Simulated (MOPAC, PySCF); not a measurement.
C20H20Al4 with the pieces (SMILES) c1cc[cH-](->[Al+]23[Al+]4(<-[cH-]5cccc5)[Al+]2(<-[cH-]2cccc2)[Al+]34<-[cH-]2cccc2)c1, neutral singlet in the gas phase. 

Cartesian coordinates (Å):
```xyz
44

Al     0.9712     0.9579     0.9148
C      2.5706     1.1749     2.6094
C      3.1273     1.7225     1.4270
C      2.3506     2.8483     1.0572
C      1.3134     2.9974     2.0111
C      1.4485     1.9625     2.9702
H      2.9262     0.2891     3.1346
H      3.9859     1.3298     0.8837
H      2.5054     3.4732     0.1785
H      0.5333     3.7577     1.9945
H      0.7921     1.7888     3.8218
Al     0.9181    -0.9538    -0.9615
C      2.0277    -2.9884    -1.2950
C      1.0812    -2.8432    -2.3394
C      1.4515    -1.7149    -3.1123
C      2.6270    -1.1621    -2.5459
C      2.9828    -1.9488    -1.4218
H      2.0087    -3.7496    -0.5158
H      0.2071    -3.4727    -2.5018
H      0.9134    -1.3242    -3.9750
H      3.1503    -0.2730    -2.8966
H      3.8281    -1.7712    -0.7582
Al    -0.9750     0.9406    -0.9216
C     -1.2218     2.3739    -2.7554
C     -2.1064     1.2820    -2.9412
C     -3.0679     1.3156    -1.9009
C     -2.7784     2.4285    -1.0725
C     -1.6378     3.0824    -1.6009
H     -0.3588     2.6115    -3.3759
H     -2.0429     0.5333    -3.7300
H     -3.8725     0.5968    -1.7505
H     -3.3206     2.7157    -0.1726
H     -1.1502     3.9602    -1.1780
Al    -0.9179    -0.9421     0.9845
C     -2.9272    -1.2991     2.1285
C     -2.7374    -2.3904     1.2438
C     -1.5747    -3.0889     1.6539
C     -1.0455    -2.4298     2.7911
C     -1.8815    -1.3238     3.0844
H     -3.7227    -0.5574     2.0688
H     -3.3610    -2.6343     0.3847
H     -1.1474    -3.9633     1.1643
H     -0.1399    -2.7083     3.3282
H     -1.7328    -0.6034     3.8879
```
Charge 0, spin multiplicity 1.

All levels are single points at this geometry (PBE0-D3(BJ)/def2-SVP); Pople sets use spherical d functions. Orbital energies aren't observables, and empty levels follow the basis.

CAM-B3LYP-D3(BJ)/def2-SVP in PySCF gives HOMO (eV) = -5.92.

Q: Estimate the HOMO (eV) from each of these levels: PBE-D3(BJ)/def2-SVP in PySCF; PBE0-D3(BJ)/def2-SVP in PySCF; HF/STO-3G in PySCF; AM1 in MOPAC; PM3 in MOPAC; PM6 in MOPAC; PM7 in MOPAC.

A: 
| level | HOMO (eV) |
|---|---|
| PBE-D3(BJ)/def2-SVP in PySCF | -4.21 |
| PBE0-D3(BJ)/def2-SVP in PySCF | -4.94 |
| HF/STO-3G in PySCF | -4.32 |
| AM1 in MOPAC | -7.61 |
| PM3 in MOPAC | -7.52 |
| PM6 in MOPAC | -8.40 |
| PM7 in MOPAC | -9.31 |
